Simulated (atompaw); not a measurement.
lanthanum (La): PAW (atompaw) pseudisation with PBE, scalar-relativistic reference atom.

atompaw 4.2.0.5 was run on this input:

```
La 57
GGA-PBE scalarrelativistic loggrid 2001 logderivrange -5 5 251
6 6 5 4 0 0
6 1 0
5 2 1
4 3 0
0 0 0
c
c
c
c
v
v
c
c
c
v
v
c
c
v
v
3
3.00 3.00 2.25 2.80
n
n
y
3.85
n
y
2.7
n
custom rrkj gramschmidtortho gaussian
4 0 troulliermartins
2.60
3.00
2.50
3.00
3.00
3.00
1.90
1.90
PWSCFOUT
UPFDX 0.0125d0 UPFXMIN -7.d0 UPFZMESH 57.d0
END
```

Command:

```bash
atompaw < La.input > La.log
```

The program printed (summary file):

```
[... start of the log left out ...]
         rc =    3.0002549468383508
        irc =         1512
   rc_shape =    3.0002549468383508
    rc_vloc =    2.2629832680733051
    rc_core =    2.8054152398235082
   Vloc: Norm-conserving Troullier-Martins with l= 4;e=   0.0000E+00
   Projector type: RRKJ pseudization + Gram-Schmidt ortho.
   Gaussian compensation charge shape with gausstol =   1.0000E-04

 Number of basis functions     8
 No.   n  nodes  l      Energy         Cp coeff         Occ
  1    5    4    0   -0.2860877E+01  0.1000000E+01  0.2000000E+01
  2    6    5    0   -0.2704480E+00 -0.5235411E-01  0.2000000E+01
  3    5    3    1   -0.1646400E+01  0.1000000E+01  0.6000000E+01
  4    6    4    1   -0.9935295E-01 -0.1614141E+00  0.0000000E+00
  5    5    2    2   -0.2271392E+00  0.1000000E+01  0.1000000E+01
  6  999    3    2    0.3850000E+01  0.2165243E+01  0.0000000E+00
  7    4    0    3   -0.3193472E+00  0.1000000E+01  0.0000000E+00
  8  999    1    3    0.2700000E+01  0.1626784E+00  0.0000000E+00

 Eigenvalues of overlap operator (in the basis of projectors):
    1       -2.64805379E-01
    2        4.92768433E-02
    3        7.21515967E-01
    4        7.52368556E-01
    5        7.89125107E-01
    6        2.87643815E+00
    7        5.87705535E+01
    8        1.28218643E+02

The overlap operator has at least one negative eigenvalue!
It might be not positive definite...
Program is stopping.
This probably means that your projectors are too similar
or that your PAW basis is incomplete.
Advice: try to change your input parameters (f.i. : reference energies).
```

The run stopped because the overlap operator built from these waves and projectors is not positive definite.

The run took about 13 s on one core of a shared server CPU.
